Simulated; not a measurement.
Dispersion coefficients C6 (hartree bohr^6) between ground-configuration atoms and ions, from the Casimir-Polder integral (3/pi) of alpha_A(iw) alpha_B(iw). Calculated with a radial shooting solver on a logarithmic mesh with Libxc functionals: scalar-relativistic Kohn-Sham, LB94 model potential, spin-polarised, spherical densities, finite nucleus; open shells are filled with parallel spins first (spin-orbit coupling, left out, can overturn this in heavy ions); Fermi nuclear charge, rms radius of each element as measured or else 0.836 A^(1/3) + 0.57 fm. Response by self-consistent Sternheimer equations with the Hartree and adiabatic LDA kernel, the relativistic mass of each level held fixed and spin-orbit coupling left out. For heavy and open-shell atoms this level of theory can miss by tens of per cent.

\begin{tabular}{lrrrrrrr}
C6 & Rn2+ & P & Ac & H & Yb & Cd+ & V2+ \\ \hline
Rn2+ & 127.2 &  &  &  &  &  &  \\
P & 151.5 & 205.6 &  &  &  &  &  \\
Ac & 460.0 & 676.1 & 2488 &  &  &  &  \\
H & 30.02 & 40.46 & 131.6 & 7.972 &  &  &  \\
Yb & 314.9 & 462.9 & 1703 & 90.10 & 1166 &  &  \\
Cd+ & 112.6 & 141.9 & 456.9 & 27.97 & 313.0 & 102.8 &  \\
V2+ & 40.30 & 45.70 & 137.0 & 9.063 & 93.89 & 35.22 & 13.08 \\
\end{tabular}

Static polarisabilities (bohr^3): Rn2+ ([Hg] 6p4) 15.00, P ([Ne] 3s2 3p3) 27.58, Ac ([Rn] 6d1 7s2) 145.1, H (1s1) 5.199, Yb ([Xe] 4f14 6s2) 96.49, Cd+ ([Kr] 4d10 5s1) 17.83, V2+ ([Ar] 3d3) 4.286. The combination rule 2 Ca Cb / ((alpha_b/alpha_a) Ca + (alpha_a/alpha_b) Cb) gives 425.4 for Rn2+-Ac, against 460.0 from the integral.

Cost: 7 timed runs behind this needed 0.1 to 3.1 s of wall time each (median 1.4 s), on one thread (processor not recorded).
